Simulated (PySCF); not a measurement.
Bonds (- single, = double, # triple, : aromatic): C1-B2 1.541 Å, B2-C3 1.540 Å, B2-N4 1.578 Å. C1 carries H5, H6, H7; C3 carries H8, H9, H10; N4 carries H11, H12, H13. Formal charges: N4 +1.

Total charge +1.

Geometry: PBE0-D3(BJ)/def2-SVP; GIAO absolute shieldings from PySCF 2.14.0 with density-fitted response routines, gas phase, non-relativistic, averaged over equivalent atoms.

At PBE0/pcSseg-1 (113 basis functions, 7.2 s wall time on 1 thread of an Arm Neoverse V1, shared host):
| atoms | σ (ppm) |
| --- | --- |
| C1/C3 | 171.0 |
| B2 | 22.0 |
| N4 | 198.9 |
| H11/H12/H13 | 26.80 |
| H5/H6/H7/H8/H9/H10 | 29.54 |

Q: Predict the values at KT3/pcSseg-2 on the same geometry.

A: 
```csv
atoms,σ at KT3/pcSseg-2,change
C1/C3,169.4,-1.6
B2,24.5,+2.5
N4,197.2,-1.7
H11/H12/H13,26.83,+0.03
H5/H6/H7/H8/H9/H10,29.77,+0.23
```

The largest change is at B2 (boron bonded to 2 C, N). Cost: 270 basis functions, 35 s wall time on 1 thread of an Arm Neoverse V1, shared host.

A carbon bonded to boron is broadened by the quadrupolar boron nucleus and is often missing from a measured spectrum.
